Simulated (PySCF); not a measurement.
Isomers of C3H5F3O and their computed core-level spectra.

Method used: delta-SCF UKS SCAN, pcX-2 on the ionised atom, pcseg-1 elsewhere, spin-free X2C in PySCF 2.14.0. Geometries: PBE0-D3(BJ)/def2-SVP; isolated species, one conformer each.

Line lists (1s up to Mg, 2p3/2 beyond; areas count atoms within a level, one atom standing for each set equivalent by bonding):
1. C 1s: 291.39 (area 1), 293.11 (area 1), 299.73 (area 1) eV; O 1s: 540.11 eV; F 1s: 694.10 eV
2. C 1s: 291.28 (area 1), 293.28 (area 1), 298.21 (area 1) eV; O 1s: 539.46 eV; F 1s: 694.17 eV
3. C 1s: 291.84 (area 1), 292.86 (area 1), 298.39 (area 1) eV; O 1s: 539.35 eV; F 1s: 694.04 eV

Structures:
A. `CCOC(F)(F)F`
B. `OCCC(F)(F)F`
C. `C[C@H](O)C(F)(F)F`

**Question.** Which list belongs to which compound?

**Answer.** 
- 1 = A: another candidate has the same counts of sites, so positions decide. C 1s: 291.39 methyl carbon, 293.11 sp3 carbon bound to oxygen, 299.73 CF3 carbon; O 1s: 540.11 ether oxygen; F 1s: 694.10 fluorine of a CF3 group (×3).
- 2 = C: another candidate has the same counts of sites, so positions decide. C 1s: 291.28 methyl carbon, 293.28 carbinol carbon (C–OH), 298.21 CF3 carbon; O 1s: 539.46 alcohol oxygen; F 1s: 694.17 fluorine of a CF3 group (×3).
- 3 = B: another candidate has the same counts of sites, so positions decide. C 1s: 291.84 chain CH2 carbon, 292.86 carbinol carbon (C–OH), 298.39 CF3 carbon; O 1s: 539.35 alcohol oxygen; F 1s: 694.04 fluorine of a CF3 group (×3).

Timing: 3 timed runs behind this (inputs of 12 atoms) needed 26 to 36 s of wall time each, on one thread of Intel Xeon Platinum 8488C (where recorded). Some hosts were shared, so the times are rough.
